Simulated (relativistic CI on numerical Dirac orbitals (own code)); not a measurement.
**What each ingredient does to the levels of Ds LXXXI**

Base calculation: Dirac-Coulomb-Breit CI, separate exchange-only KLI orbitals for each configuration, QED by a radiative potential, unscaled Slater integrals.

Configurations in the expansion (outside the closed core [Ar]): 3d10 4s2, 3d10 4s 4p, 3d10 4p2, 3d10 4s 4d, 3d10 4s 4f, 3d10 4d2, 3d10 4f2, 3d10 4p 4d, 3d10 4p 4f, 3d10 4d 4f, 3d10 4s 5s, 3d10 4s 5p, 3d10 4s 5d, 3d10 4s 5f, 3d10 4s 5g, 3d10 4s 6s, 3d9 4s2 4p, 3d10 4s 6p, 3d10 4s 6d, 3d10 4s 6f, 3d9 4s2 4d, 3d10 4s 7s, 3d9 4s2 4f, 3d9 4s2 5s, 3d9 4s2 5p, 3d9 4s2 5d. Double excitations out of closed p, d and f shells are left out; levels of such configurations are missing from the list, as are those of other unlisted configurations, and high levels can miss mixing partners. These lack a partner that the ground configuration has and come out too high: 3d9 4s2 4p, 3d9 4s2 4d, 3d9 4s2 4f, 3d9 4s2 5s, 3d9 4s2 5p.

Variants: (1) P86 correlation estimate; (2) configuration mixing switched off; (3) only the first 3 configurations. Shifts of the energy above 3d10 4s2 1S_0, in eV, for the lowest level and the first level of each name with at least 55 % of one term (blank where a level changes its place among those of its configuration and J or its character, or is not in the variant):

```tsv
Level	Base	Δ(1)	Δ(2)	Δ(3)
3d10 4s2 1S_0	0.00	0.00	0.00	0.00
3d10 4s 4p 3P°_0	181.43	+0.08	-2.30	-0.37
3d10 4s 4p 3P°_1	196.46	+0.08	-1.64	+0.29
3d10 4p2 3P_0	411.33	+0.15	-3.48	-0.07
3d10 4s 4p 3P°_2	1056.92	+0.08	-2.34	-0.41
3d10 4s 4p 1P°_1	1085.28	+0.08	-0.73	+1.20
3d10 4p2 3P_1	1272.95	+0.15	-2.37	-0.44
3d10 4p2 1D_2	1274.93	+0.15	+3.00	+4.93
3d10 4s 4d 3D_1	1350.05	+0.26	-2.42	
3d10 4s 4d 3D_2	1360.15	+0.26	-4.84	
3d10 4s 4d 3D_3	1509.16	+0.26	-2.27	
3d10 4s 4d 1D_2	1523.85	+0.26	-3.48	
3d10 4p 4d 3F°_2	1540.72	+0.33	-2.29	
3d10 4s 4f 3F°_2	1803.64	+0.93	-2.97
```

At this charge energies of transitions that change n are usually good to better than 1 %, and those within a shell (Δn = 0) to a few per cent.

Ionisation energy from the two ground configurations alone: base 7641.6 eV. The NIST ASD value (theoretical) is 7640 eV.

LS names give the leading component of a level, which can be under half, so a name can repeat, a term be missing and a line seem to break the LS rules.

Cost: 4 timed runs behind this took 0.08 to 1.8 s of wall time each, on one thread of Arm Neoverse V2. The hosts were shared with other jobs.
